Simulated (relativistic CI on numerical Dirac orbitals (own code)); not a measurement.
## Ds69+: computed level list

These numbers are calculated, not measured: Dirac-Coulomb-Breit CI, orbitals from a KLI potential per configuration, model QED, unscaled Slater integrals (own radial code, finite nucleus).

CI space (outside the closed core [Ar] 3d10): 4s2 4p6 4d5, 4s2 4p6 4d4 4f, 4s2 4p5 4d6, 4s2 4p5 4d5 4f, 4s 4p6 4d6, 4s 4p6 4d5 4f, 4s2 4p6 4d3 4f 5s, 4s2 4p6 4d4 5s, 4s2 4p6 4d4 5p, 4s2 4p6 4d4 5d, 4s2 4p5 4d5 5s, 4s2 4p6 4d4 5f, 4s2 4p6 4d3 5s 5p, 4s2 4p6 4d4 5g, 4s 4p6 4d4 4f 5s, 4p6 4d6 4f, 4s2 4p6 4d4 6s, 4p6 4d7, 4p5 4d8, 4p5 4d7 4f, 4s2 4p6 4d3 5s2, 4s2 4p6 4d2 4f 5s2, 4s2 4p5 4d3 4f 5s2, 4s 4p6 4d3 4f 5s2. Double excitations out of closed p, d and f shells are left out; levels of such configurations are missing from the list, as are those of other unlisted configurations, and high levels can miss mixing partners. These lack a partner that the ground configuration has and come out too high: 4s2 4p5 4d5 5s.

The lowest level is 4s2 4p6 4d5 2D_5/2, with 28 % of that term; Hund's rules for 4s2 4p6 4d5 give 6S with J = 5/2, of which the calculation keeps J, while another term leads.

| No. | Configuration | Term | J | E (10³ cm⁻¹) | % | Lifetime (s) | jj configuration (%) |
| --- | --- | --- | --- | --- | --- | --- | --- |
| 1 | 4s2 4p6 4d5 | 2D | 5/2 | 0.0 | 28 |  | 4d5/2 (99) |
| 2 | 4s2 4p6 4d5 | 6S | 5/2 | 1072.7 | 28 | 2.91e-08 | 4d3/2^3 4d5/2^2 (99) |
| 3 | 4s2 4p6 4d5 | 4G | 7/2 | 1135.4 | 28 | 6.80e-08 | 4d3/2^3 4d5/2^2 (99) |
| 4 | 4s2 4p6 4d5 | 2H | 11/2 | 1143.2 | 48 |  | 4d3/2^3 4d5/2^2 (99) |
| 5 | 4s2 4p6 4d5 | 4D | 3/2 | 1149.9 | 37 | 3.39e-08 | 4d3/2^3 4d5/2^2 (99) |
| 6 | 4s2 4p6 4d5 | 2G | 9/2 | 1177.1 | 38 | 3.21e-05 | 4d3/2^3 4d5/2^2 (99) |
| 7 | 4s2 4p6 4d5 | 2D | 5/2 | 1204.5 | 43 | 2.67e-06 | 4d3/2^3 4d5/2^2 (99) |
| 8 | 4s2 4p6 4d5 | 2F | 7/2 | 1224.4 | 39 | 1.67e-06 | 4d3/2^3 4d5/2^2 (99) |
| 9 | 4s2 4p6 4d5 | 2S | 1/2 | 1236.7 | 38 | 9.14e-06 | 4d3/2^3 4d5/2^2 (98) |
| 10 | 4s2 4p6 4d5 | 2D | 3/2 | 1347.7 | 68 | 5.61e-07 | 4d3/2^3 4d5/2^2 (99) |
| 11 | 4s2 4p6 4d5 | 6S | 5/2 | 2201.7 | 40 | 1.63e-08 | 4d3/2^2 4d5/2^3 (99) |
| 12 | 4s2 4p6 4d5 | 4D | 7/2 | 2254.4 | 52 | 2.74e-08 | 4d3/2^2 4d5/2^3 (99) |
| 13 | 4s2 4p6 4d5 | 4G | 11/2 | 2256.2 | 51 | 4.11e-08 | 4d3/2^2 4d5/2^3 (99) |
| 14 | 4s2 4p6 4d5 | 4G | 9/2 | 2268.1 | 66 | 4.10e-08 | 4d3/2^2 4d5/2^3 (99) |
| 15 | 4s2 4p6 4d5 | 2I | 13/2 | 2287.0 | 99 | 2.13e-07 | 4d3/2^2 4d5/2^3 (99) |
| 16 | 4s2 4p6 4d5 | 4D | 1/2 | 2299.5 | 79 | 2.18e-08 | 4d3/2^2 4d5/2^3 (99) |
| 17 | 4s2 4p6 4d5 | 2F | 5/2 | 2313.1 | 42 | 3.06e-08 | 4d3/2^2 4d5/2^3 (99) |
| 18 | 4s2 4p6 4d5 | 4P | 3/2 | 2314.6 | 54 | 1.79e-08 | 4d3/2^2 4d5/2^3 (99) |
| 19 | 4s2 4p6 4d5 | 2H | 9/2 | 2348.2 | 52 | 2.91e-08 | 4d3/2^2 4d5/2^3 (99) |
| 20 | 4s2 4p6 4d5 | 2G | 7/2 | 2358.3 | 61 | 8.74e-08 | 4d3/2^2 4d5/2^3 (99) |
| 21 | 4s2 4p6 4d5 | 2D | 3/2 | 2369.3 | 80 | 6.79e-08 | 4d3/2^2 4d5/2^3 (99) |
| 22 | 4s2 4p6 4d5 | 4F | 5/2 | 2374.2 | 66 | 2.57e-08 | 4d3/2^2 4d5/2^3 (99) |
| 23 | 4s2 4p6 4d5 | 4P | 1/2 | 2413.5 | 52 | 3.87e-08 | 4d3/2^2 4d5/2^3 (98) |
| 24 | 4s2 4p6 4d5 | 2G | 7/2 | 2414.7 | 49 | 5.59e-08 | 4d3/2^2 4d5/2^3 (99) |
| 25 | 4s2 4p6 4d5 | 2G | 9/2 | 2461.9 | 82 | 1.05e-07 | 4d3/2^2 4d5/2^3 (99) |
| 26 | 4s2 4p6 4d5 | 2P | 3/2 | 2546.9 | 74 | 1.01e-07 | 4d3/2^2 4d5/2^3 (99) |
| 27 | 4s2 4p6 4d5 | 2D | 5/2 | 2579.6 | 83 | 6.84e-08 | 4d3/2^2 4d5/2^3 (99) |
| 28 | 4s2 4p6 4d4 4f | 4G° | 5/2 | 2890.6 | 29 | 6.29e-11 | 4d3/2^4 4f5/2 (99) |
| 29 | 4s2 4p6 4d4 4f | 2F° | 7/2 | 3333.6 | 18 | 3.39e-12 | 4d3/2^4 4f7/2 (91) |
| 30 | 4s2 4p6 4d5 | 4P | 5/2 | 3404.2 | 32 | 1.19e-08 | 4d3/2 4d5/2^4 (99) |
| 31 | 4s2 4p6 4d5 | 2F | 7/2 | 3460.9 | 28 | 1.70e-08 | 4d3/2 4d5/2^4 (99) |
| 32 | 4s2 4p6 4d5 | 2H | 11/2 | 3469.3 | 52 | 2.28e-08 | 4d3/2 4d5/2^4 (99) |
| 33 | 4s2 4p6 4d5 | 4D | 3/2 | 3478.6 | 34 | 1.38e-08 | 4d3/2 4d5/2^4 (99) |
| 34 | 4s2 4p6 4d5 | 2G | 9/2 | 3506.4 | 45 | 2.38e-08 | 4d3/2 4d5/2^4 (99) |
| 35 | 4s2 4p6 4d5 | 2D | 5/2 | 3535.5 | 52 | 2.26e-08 | 4d3/2 4d5/2^4 (99) |
| 36 | 4s2 4p6 4d5 | 2G | 7/2 | 3553.9 | 45 | 2.36e-08 | 4d3/2 4d5/2^4 (99) |
| 37 | 4s2 4p6 4d5 | 2S | 1/2 | 3583.4 | 40 | 2.36e-08 | 4d3/2 4d5/2^4 (99) |
| 38 | 4s2 4p5 4d6 | 4G° | 11/2 | 3637.1 | 44 | 2.88e-11 | 4p3/2^3 4d5/2^2 (98) |
| 39 | 4s2 4p5 4d6 | 2D° | 5/2 | 3680.9 | 32 | 2.60e-11 | 4p3/2^3 4d5/2^2 (98) |
| 40 | 4s2 4p6 4d5 | 2D | 3/2 | 3690.4 | 72 | 2.06e-08 | 4d3/2 4d5/2^4 (99) |
| 41 | 4s2 4p5 4d6 | 4F° | 9/2 | 3705.4 | 38 | 2.59e-11 | 4p3/2^3 4d5/2^2 (98) |
| 42 | 4s2 4p5 4d6 | 4D° | 7/2 | 3715.3 | 32 | 2.58e-12 | 4p3/2^3 4d5/2^2 (88) |
| 43 | 4s2 4p5 4d6 | 2P° | 1/2 | 3763.1 | 42 | 2.65e-11 | 4p3/2^3 4d5/2^2 (97) |
| 44 | 4s2 4p5 4d6 | 2D° | 5/2 | 3822.6 | 18 | 1.31e-12 | 4p3/2^3 4d5/2^2 (62) |
| 45 | 4s2 4p5 4d6 | 4D° | 7/2 | 3825.8 | 29 | 2.97e-12 | 4p3/2^3 4d5/2^2 (87) |
| 46 | 4s2 4p5 4d6 | 2P° | 3/2 | 3848.7 | 19 | 1.55e-12 | 4p3/2^3 4d5/2^2 (70) |
| 47 | 4s2 4p5 4d6 | 2P° | 3/2 | 3892.6 | 37 | 2.49e-11 | 4p3/2^3 4d5/2^2 (97) |
| 48 | 4s2 4p6 4d4 4f | 6H° | 5/2 | 3974.4 | 23 | 1.39e-11 | 4d3/2^3 4d5/2 4f5/2 (96) |
| 49 | 4s2 4p6 4d4 4f | 4G° | 7/2 | 3987.7 | 26 | 6.29e-11 | 4d3/2^3 4d5/2 4f5/2 (99) |
| 50 | 4s2 4p6 4d4 4f | 4F° | 3/2 | 3993.7 | 39 | 7.67e-11 | 4d3/2^3 4d5/2 4f5/2 (99) |
| 51 | 4s2 4p6 4d4 4f | 2I° | 11/2 | 3999.9 | 29 | 6.37e-11 | 4d3/2^3 4d5/2 4f5/2 (99) |
| 52 | 4s2 4p6 4d4 4f | 4I° | 9/2 | 4022.6 | 26 | 5.65e-11 | 4d3/2^3 4d5/2 4f5/2 (99) |
| 53 | 4s2 4p6 4d4 4f | 2G° | 7/2 | 4050.6 | 24 | 3.88e-11 | 4d3/2^3 4d5/2 4f5/2 (99) |
| 54 | 4s2 4p6 4d4 4f | 2F° | 5/2 | 4054.7 | 29 | 1.25e-10 | 4d3/2^3 4d5/2 4f5/2 (99) |
| 55 | 4s2 4p6 4d4 4f | 2K° | 13/2 | 4055.6 | 30 | 1.71e-09 | 4d3/2^3 4d5/2 4f5/2 (98) |
| 56 | 4s2 4p6 4d4 4f | 2H° | 9/2 | 4060.1 | 28 | 7.07e-11 | 4d3/2^3 4d5/2 4f5/2 (98) |
| 57 | 4s2 4p6 4d4 4f | 2D° | 3/2 | 4086.4 | 24 | 2.54e-11 | 4d3/2^3 4d5/2 4f5/2 (98) |
| 58 | 4s2 4p6 4d4 4f | 4P° | 1/2 | 4099.5 | 29 | 3.08e-10 | 4d3/2^3 4d5/2 4f5/2 (97) |
| 59 | 4s2 4p6 4d4 4f | 2G° | 7/2 | 4117.0 | 25 | 3.67e-11 | 4d3/2^3 4d5/2 4f5/2 (98) |
| 60 | 4s2 4p6 4d4 4f | 2H° | 9/2 | 4147.6 | 24 | 2.59e-10 | 4d3/2^3 4d5/2 4f5/2 (96) |
| 61 | 4s2 4p6 4d4 4f | 4G° | 5/2 | 4167.9 | 28 | 3.86e-11 | 4d3/2^3 4d5/2 4f5/2 (98) |
| 62 | 4s2 4p6 4d4 4f | 2I° | 11/2 | 4174.1 | 25 | 1.64e-09 | 4d3/2^3 4d5/2 4f5/2 (97) |
| 63 | 4s2 4p6 4d4 4f | 4F° | 3/2 | 4183.4 | 33 | 4.86e-10 | 4d3/2^3 4d5/2 4f5/2 (98) |
| 64 | 4s2 4p6 4d4 4f | 4D° | 1/2 | 4193.9 | 46 | 4.25e-11 | 4d3/2^3 4d5/2 4f5/2 (98) |
| 65 | 4s2 4p6 4d4 4f | 4F° | 9/2 | 4354.2 | 23 | 6.42e-11 | 4d3/2^3 4d5/2 4f7/2 (98) |
| 66 | 4s2 4p6 4d4 4f | 2D° | 5/2 | 4401.3 | 18 | 5.41e-12 | 4d3/2^3 4d5/2 4f7/2 (93) |
| 67 | 4s2 4p6 4d4 4f | 4D° | 7/2 | 4410.0 | 21 | 4.69e-12 | 4d3/2^3 4d5/2 4f7/2 (94) |
| 68 | 4s2 4p6 4d4 4f | 2K° | 15/2 | 4431.7 | 31 | 3.20e-08 | 4d3/2^3 4d5/2 4f7/2 (99) |
| 69 | 4s2 4p6 4d4 4f | 2H° | 11/2 | 4441.7 | 29 | 7.74e-12 | 4d3/2^3 4d5/2 4f7/2 (96) |
| 70 | 4s2 4p6 4d4 4f | 4D° | 7/2 | 4466.5 | 25 | 1.25e-13 | 4d3/2^3 4d5/2 4f5/2 (54) |

Energies count from the lowest computed level; ° marks odd parity; lifetimes are radiative, by E1, M1, E2, M2, E3 decay to levels of this space only; some are left blank where a channel outside the calculation adds to the decay or the decay crosses a small, uncertain gap. Filled j subshells are mostly left out of the jj labels.

The mean weight of the leading LS term, summed over parents, in these 70 levels is 41 %, and that of the leading jj configuration (from the same eigenvectors) 96 %, so jj coupling describes them better and the LS labels are nominal.

At this charge energies of transitions that change n are usually good to better than 1 %, and those within a shell (Δn = 0) to a few per cent.

LS names give the leading component of a level, which can be under half, so a name can repeat, a term be missing and a line seem to break the LS rules.

The run behind this took 15 s of wall time on one thread of Arm Neoverse V2. The host was shared with other jobs.
